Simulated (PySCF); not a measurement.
C8H16N2: full NMR table

```yaml
Formula: C8H16N2
SMILES: CN1CCC(C(C)(C)C)=N1
InChI: InChI=1S/C8H16N2/c1-8(2,3)7-5-6-10(4)9-7/h5-6H2,1-4H3
Point_group_of_the_computed_structure: C1
Degrees_of_unsaturation: 2
Carbon_signals: 6
Proton_signals: 4
```

Molfile (atoms numbered from 1):
```
C8H16N2
     RDKit          3D

 26 26  0  0  0  0  0  0  0  0999 V2000
    3.2746    0.8301   -0.5086 C   0  0  0  0  0  0  0  0  0  0  0  0
    2.1465    0.4763    0.3078 N   0  0  0  0  0  0  0  0  0  0  0  0
    2.1055   -0.8699    0.8902 C   0  0  0  0  0  0  0  0  0  0  0  0
    0.6049   -1.1193    1.0764 C   0  0  0  0  0  0  0  0  0  0  0  0
    0.0302   -0.0049    0.2149 C   0  0  0  0  0  0  0  0  0  0  0  0
   -1.4270    0.1521   -0.1021 C   0  0  0  0  0  0  0  0  0  0  0  0
   -2.2480    0.1247    1.1929 C   0  0  0  0  0  0  0  0  0  0  0  0
   -1.6526    1.4815   -0.8244 C   0  0  0  0  0  0  0  0  0  0  0  0
   -1.8693   -1.0043   -1.0105 C   0  0  0  0  0  0  0  0  0  0  0  0
    0.9256    0.8049   -0.1880 N   0  0  0  0  0  0  0  0  0  0  0  0
    3.4432    0.1158   -1.3276 H   0  0  0  0  0  0  0  0  0  0  0  0
    4.1690    0.8694    0.1139 H   0  0  0  0  0  0  0  0  0  0  0  0
    3.0851    1.8136   -0.9318 H   0  0  0  0  0  0  0  0  0  0  0  0
    2.5558   -1.5991    0.1998 H   0  0  0  0  0  0  0  0  0  0  0  0
    2.6675   -0.8816    1.8258 H   0  0  0  0  0  0  0  0  0  0  0  0
    0.2880   -2.1098    0.7515 H   0  0  0  0  0  0  0  0  0  0  0  0
    0.3043   -0.9820    2.1173 H   0  0  0  0  0  0  0  0  0  0  0  0
   -3.2989    0.2934    0.9684 H   0  0  0  0  0  0  0  0  0  0  0  0
   -2.1564   -0.8366    1.6933 H   0  0  0  0  0  0  0  0  0  0  0  0
   -1.9120    0.9053    1.8718 H   0  0  0  0  0  0  0  0  0  0  0  0
   -1.3318    2.3080   -0.1968 H   0  0  0  0  0  0  0  0  0  0  0  0
   -1.0732    1.5118   -1.7422 H   0  0  0  0  0  0  0  0  0  0  0  0
   -2.7060    1.6062   -1.0643 H   0  0  0  0  0  0  0  0  0  0  0  0
   -1.2889   -1.0045   -1.9305 H   0  0  0  0  0  0  0  0  0  0  0  0
   -2.9212   -0.8953   -1.2649 H   0  0  0  0  0  0  0  0  0  0  0  0
   -1.7357   -1.9633   -0.5147 H   0  0  0  0  0  0  0  0  0  0  0  0
  1  2  1  0
  2  3  1  0
  3  4  1  0
  4  5  1  0
  5  6  1  0
  6  7  1  0
  6  8  1  0
  6  9  1  0
  5 10  2  0
 10  2  1  0
  1 11  1  0
  1 12  1  0
  1 13  1  0
  3 14  1  0
  3 15  1  0
  4 16  1  0
  4 17  1  0
  7 18  1  0
  7 19  1  0
  7 20  1  0
  8 21  1  0
  8 22  1  0
  8 23  1  0
  9 24  1  0
  9 25  1  0
  9 26  1  0
M  END
```

- geometry from GFN2-xTB
- NMR shieldings at PBE0/pcSseg-1/GIAO
- run in PySCF 2.14.0 with density-fitted response routines
- isolated molecule, relativity neglected, one computed conformer, fast rotation and ring inversion assumed for equivalent nuclei

Referencing at the same level of theory: TMS for ¹H, ¹³C; NH3 for ¹⁵N.

```tsv
carbon	δC, type	δH (multiplicity)	HMBC from (2–3 bonds)	span of the C tensor (ppm)
C1	43.1, CH3	2.90 (s)	H14/H15	68
C3	56.5, CH2	3.14 (m)	H11/H12/H13, H16/H17	77
C4	34.8, CH2	2.78 (m)	H14/H15	52
C5	156.6, C	–	H14/H15, H16/H17, H18/H19/H20/H21/H22/H23/H24/H25/H26	155
C6	35.4, C	–	H16/H17, H18/H19/H20/H21/H22/H23/H24/H25/H26	22
C7/C8/C9	30.3, CH3	1.14 (s)	H18/H19/H20/H21/H22/H23/H24/H25/H26	43
```

Other nuclei:
```json
{"atoms": "N10", "nucleus": "¹⁵N", "environment": "imine nitrogen", "δ (ppm)": "382.8", "σ (ppm)": "-115.1"}
{"atoms": "N2", "nucleus": "¹⁵N", "environment": "nitrogen bonded to O or N", "δ (ppm)": "138.8", "σ (ppm)": "128.9"}
```

1. Carbon types of the structure: 2 × C, 2 × CH2, 4 × CH3, which accounts for all hydrogens.
2. δC 156.6: C=N carbon.
3. δC 56.5: sp3 CH2 bonded to N; the inductive effect lowers its shielding.
4. δC 43.1: methyl carbon bonded to N; the inductive effect lowers its shielding.
5. δC 30.3: methyl carbon; saturated and bonded to C and H only.
6. δH 2.90: hydrogen on a methyl carbon bonded to N; its carbon carries N, an electronegative neighbour.

Shifts are as computed. Against solution values, carbons near 30 ppm lie about +3 ppm off and those near 130 ppm about +5 ppm. Of 1211 compounds with measured shifts, 218 miss one by over three times the rms of a fit or turn the order of signals round; such compounds aren't used in these exercises. Experimental scales use liquid or dissolved standards, which lie at an offset from isolated NH3 (liquid NH3: subtract about 20 ppm). Unscaled 15N shifts of sp2 nitrogen come out 20 to 40 ppm too high even then. Multiplicities follow the n + 1 count of equivalent neighbours, as no J values were calculated; m marks all less simple cases, F and P coupling included.

Cost: the PBE0/pcSseg-1 NMR shielding run behind this (26 atoms in its input) took 2.8 min (wall time) on one thread (processor not recorded).
